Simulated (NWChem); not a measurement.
|  | SMILES | formula | geometry optimised at |
|---|---|---|---|
| A | O=C=NB(F)F | CBF2NO | B3LYP/6-31G* (spherical d) |
| B | [Ge]=[O] | GeO, singlet | PBE0/def2-SVP |
| C | F[Si][SiH3] | Si2H3F, singlet | PBE-D3(BJ)/def2-SVP |
| D | [Sr] | Sr | none |

**Question.** Rank by vertical ionisation energy (ΔSCF), lowest first, as NWChem gives it at B3LYP/def2-SVPD; def2 core potentials past Kr. Flexible species stand in one conformer each, which need not be the lowest.

**Answer.** D (5.76 eV), C (8.69 eV), B (11.23 eV), A (12.36 eV)
